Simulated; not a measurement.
Reactions of H2MgOS (`[OH][Mg][SH]`).

Program: an electronic-structure code. Geometries: PBE0-D4/def2-TZVP. ΔE: electronic, gas phase. CCSD(T)/CBS is the MP2 limit (def2-TZVPP, def2-QZVPP) plus CCSD(T) − MP2 in def2-TZVPP, frozen cores. This one scheme is used for every species. Functionals use def2-TZVPP. B3LYP here is the variant with VWN-RPA as its local correlation; programs differ in this. No spin–orbit coupling; open shells (•) take unrestricted orbitals. Elements past krypton have def2 core potentials. For In, Mg outer-core shells are correlated without core-valence functions, which leaves a few kJ/mol of doubt a bond. Each species was taken in one conformer, which may not be the lowest.

| reaction | PBE-D4 (eV) | r2SCAN-D4 (eV) | B3LYP-D4 (eV) | PBE0-D4 (eV) |
| --- | --- | --- | --- | --- |
| `[OH][Mg][SH]` + `CN(C)BF` → `C[N](C)[Mg][OH]` + `FBS` | 1.59 | 1.66 | 1.66 | 1.68 |
| `[OH][Mg][SH]` + H₂ → `[MgH][SH]` + H₂O | 0.93 | 1.06 | 1.00 | 0.91 |
| `[OH][Mg][SH]` + silanol → `[SiH3][O][Mg][SH]` + H₂O | -0.34 | -0.36 | -0.36 | -0.37 |
| `[OH][Mg][SH]` + `CN(C)[Si]N(C)C` → `C[N](C)[Mg][SH]` + `CN(C)[Si]O` | 0.28 | 0.31 | 0.31 | 0.31 |
| `[OH][Mg][SH]` + silanol → `[OH][Mg][O][SiH3]` + H₂S | -0.13 | -0.20 | -0.23 | -0.13 |
| `[OH][Mg][SH]` + HCl → `[SH][Mg][Cl]` + H₂O | -0.84 | -0.86 | -0.83 | -0.90 |
| `[OH][Mg][SH]` + `[OH][In]([OH])[Cl]` → `[SH][Mg][Cl]` + `[OH][In]([OH])[OH]` | 0.05 | 0.08 | 0.10 | 0.08 |
| `[OH][Mg][SH]` → `[Mg][SH]`• + `[OH]`• | 4.64 | 4.60 | 4.58 | 4.52 |
| `[OH][Mg][SH]` + CH₃SH → `C[S][Mg][OH]` + H₂S | 0.19 | 0.22 | 0.19 | 0.21 |
| `[OH][Mg][SH]` + H₂ → `[OH][MgH]` + H₂S | 1.11 | 1.19 | 1.09 | 1.12 |

Problem. Give the CCSD(T)/CBS values in the same order. (An estimate is asked.)

Solution. The calculation gave: 1.65, 1.06, -0.43, 0.31, -0.26, -0.84, 0.08, 5.01, 0.20, 1.17 eV.

Largest T1 diagnostic: 0.017, for `[OH][In]([OH])[OH]`.

Wall times of runs on species here (2 to 19 atoms): PBE0-D4/def2-TZVPP single point (23 runs), 0.05 to 15 s each on 2 to 4 threads, plus one NVIDIA H100 GPU for one of the runs; PBE0-D4/def2-TZVP vibrational analysis (21 runs), 0.15 s to 11 min each on 2 to 4 threads. They ran on various AMD EPYC, Arm Neoverse and Intel Xeon processors (where recorded). Some hosts and some GPUs were shared, so the times are rough. The program was a development build.
